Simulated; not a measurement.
Ra27+, 61 electrons, occupied as [Kr] 4d10 4f14 5s1 (the NIST ground configuration).

All-electron calculation, Dirac Kohn-Sham, PBE, spin-unpolarised, spherical densities, point nucleus. Program: a radial shooting solver on a logarithmic mesh with Libxc functionals.

Energy parts (eV):
| part | energy |
|---|---|
| total | -673104.96 |
| kinetic | 808625.19 |
| electron-nucleus | -1678001.80 |
| Hartree | 207546.35 |
| exchange-correlation | -11274.70 |

Orbitals (lengths in bohr, moments of r in powers of bohr; r(90%) holds 90 % of the orbital's charge):
| orbital | occ. | eigenvalue (eV) | <r^4> | <1/r> | <r> | r(90%) | small-component weight |
|---|---|---|---|---|---|---|---|
| 1s1/2 | 2 | -104774.5 | 2.468e-07 | 113.8 | 0.01455 | 0.0268 | 1.15e-01 |
| 2s1/2 | 2 | -19832.63 | 0.00003421 | 28.51 | 0.06039 | 0.0952 | 2.69e-02 |
| 2p1/2 | 2 | -19122.27 | 0.00001983 | 28.41 | 0.04918 | 0.0828 | 2.70e-02 |
| 2p3/2 | 4 | -16042.63 | 0.00003501 | 21.66 | 0.05887 | 0.0957 | 2.32e-02 |
| 3s1/2 | 2 | -5450.651 | 0.001217 | 10.42 | 0.1569 | 0.231 | 9.19e-03 |
| 3p1/2 | 2 | -5129.340 | 0.001041 | 10.32 | 0.1478 | 0.223 | 9.13e-03 |
| 3p3/2 | 4 | -4426.228 | 0.001575 | 8.540 | 0.1652 | 0.247 | 8.02e-03 |
| 3d3/2 | 4 | -3911.813 | 0.001007 | 8.444 | 0.1428 | 0.222 | 7.92e-03 |
| 3d5/2 | 6 | -3765.714 | 0.001137 | 8.069 | 0.1480 | 0.229 | 7.63e-03 |
| 4s1/2 | 2 | -1854.536 | 0.02461 | 4.484 | 0.3410 | 0.488 | 3.31e-03 |
| 4p1/2 | 2 | -1711.393 | 0.02519 | 4.376 | 0.3398 | 0.492 | 3.22e-03 |
| 4p3/2 | 4 | -1528.828 | 0.03631 | 3.770 | 0.3737 | 0.539 | 2.80e-03 |
| 4d3/2 | 4 | -1298.669 | 0.03799 | 3.598 | 0.3706 | 0.548 | 2.61e-03 |
| 4d5/2 | 6 | -1264.146 | 0.04197 | 3.470 | 0.3806 | 0.561 | 2.51e-03 |
| 4f5/2 | 6 | -962.5607 | 0.04270 | 3.215 | 0.3682 | 0.567 | 2.20e-03 |
| 4f7/2 | 8 | -953.6183 | 0.04464 | 3.168 | 0.3729 | 0.574 | 2.15e-03 |
| 5s1/2 | 1 | -865.9918 | 0.3291 | 2.172 | 0.6652 | 0.928 | 1.27e-03 |
| 5p1/2 | 0 | -806.4969 | 0.3678 | 2.095 | 0.6815 | 0.955 | 1.21e-03 |
| 5p3/2 | 0 | -750.9159 | 0.4847 | 1.893 | 0.7315 | 1.02 | 1.10e-03 |
| 6s1/2 | 0 | -510.3242 | 2.396 | 1.307 | 1.100 | 1.51 | 6.84e-04 |

The highest occupied level is 5s1/2 at -865.99 eV. Summed over all electrons, <r^2> = 6.034 bohr^2, which gives a Langevin (diamagnetic) susceptibility term of -4.78 x 10^-6 cm^3/mol. The density falls to 0.001 e/bohr^3 at r = 1.35 bohr.

Cost: the run behind this took 0.15 s of wall time on one thread (processor not recorded).
